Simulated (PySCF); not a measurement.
Changes within a family of molecules, several properties at once.

PySCF, CAM-B3LYP/def2-SVPD, density fitting, gas phase; each molecule at its own PBE0-D3(BJ)/def2-SVP geometry, one conformer. Singlet excitations by full TDDFT with frozen cores, triplets by Tamm–Dancoff TDDFT and ionisation energies by ΔSCF, from the lowest of the holes tried. 

Reference: `F[C@@H]1C=C[CH2][GeH2]1`, with HOMO energy -8.85 eV, LUMO energy 0.92 eV, lowest singlet excitation 6.48 eV, lowest triplet excitation 4.28 eV, mean polarisability 75.4 au and vertical ionisation energy 9.63 eV.

Changes against it:

```
                      molecule  Δ HOMO energy (eV)  Δ LUMO energy (eV)  Δ lowest singlet excitation (eV)  Δ lowest triplet excitation (eV)  Δ mean polarisability (au)  Δ vertical ionisation energy (eV)
      N#C[C@H]1C=C[CH2][GeH2]1               -0.32               -0.23                             +0.36                             +0.04                       +12.8                              +0.27
  FC(F)O[C@@H]1C=C[CH2][GeH2]1               +0.11               +0.03                              0.00                              0.00                       +17.3                              -0.21
     C=N[C@@H]1C=C[CH2][GeH2]1               +0.45               -0.36                             -1.61                             -0.23                       +21.7                              -0.59
 [SiH3]C[C@@H]1C=C[CH2][GeH2]1               +0.43               +0.14                             +0.21                             +0.02                       +39.3                              -0.56
 CC(=O)N[C@@H]1C=C[CH2][GeH2]1               +0.54               +0.05                             -0.61                             -0.03                       +33.8                              -0.72
[H]/N=C\[C@@H]1C=C[CH2][GeH2]1               +0.09               -0.11                             -1.05                             +0.02                       +17.4                              -0.13
       Cl[C@H]1C=C[CH2][GeH2]1               +0.03               -0.35                             -0.48                             -0.11                       +13.6                              -0.08
        N[C@H]1C=C[CH2][GeH2]1               +0.79               +0.17                             -0.44                              0.00                        +9.0                              -0.83
  [SiH3]O[C@H]1C=C[CH2][GeH2]1               +0.28               -0.05                             -0.18                             +0.01                       +30.5                              -0.43
```

Rows whose labels were lost:

```json
{"row": "P", "Δ HOMO energy (eV)": "+0.91", "Δ LUMO energy (eV)": "+0.15", "Δ lowest singlet excitation (eV)": "-0.46", "Δ lowest triplet excitation (eV)": "+0.05", "Δ mean polarisability (au)": "+36.5", "Δ vertical ionisation energy (eV)": "-1.04"}
{"row": "Q", "Δ HOMO energy (eV)": "+0.72", "Δ LUMO energy (eV)": "+0.21", "Δ lowest singlet excitation (eV)": "-0.29", "Δ lowest triplet excitation (eV)": "+0.02", "Δ mean polarisability (au)": "+17.5", "Δ vertical ionisation energy (eV)": "-0.84"}
{"row": "R", "Δ HOMO energy (eV)": "+0.60", "Δ LUMO energy (eV)": "+0.01", "Δ lowest singlet excitation (eV)": "+0.12", "Δ lowest triplet excitation (eV)": "-0.03", "Δ mean polarisability (au)": "+16.1", "Δ vertical ionisation energy (eV)": "-0.67"}
```

Problem. Which row belongs to which of `CO[C@@H]1C=C[CH2][GeH2]1`, `CC#C[C@H]1C=C[CH2][GeH2]1` and `OC[C@H]1C=C[CH2][GeH2]1`?

Solution. P = `CC#C[C@H]1C=C[CH2][GeH2]1`, Q = `CO[C@@H]1C=C[CH2][GeH2]1` and R = `OC[C@H]1C=C[CH2][GeH2]1`. P and Q are told apart most clearly by the mean polarisability (+36.5 against +17.5 au); P and R are told apart most clearly by the mean polarisability (+36.5 against +16.1 au); Q and R are told apart most clearly by the lowest singlet excitation (-0.29 against +0.12 eV); Q lies nearest to the labelled row of `N[C@H]1C=C[CH2][GeH2]1`.

Problem. Fit a straight line for the change of the HOMO energy against that of the LUMO energy over the labelled rows, and test it on P, Q and R.

Solution. Over the 9 labelled rows the slope is 0.923 eV/eV, the intercept +0.34 eV, r = 0.56 and the standard error 0.29 eV. P: predicted +0.48, computed +0.91 eV; Q: predicted +0.53, computed +0.72 eV; R: predicted +0.35, computed +0.60 eV. The mean miss is 0.29 eV, against 0.48 eV for guessing the labelled rows' mean: the line helps only a little.

Cost: 13 timed runs behind this (TDDFT CAM-B3LYP/def2-SVPD; inputs of 13 to 20 atoms) needed 2.4 to 19 min of wall time each (median 5.3 min), on one thread of various Arm Neoverse processors. The hosts were shared with other jobs, which can slow a run.
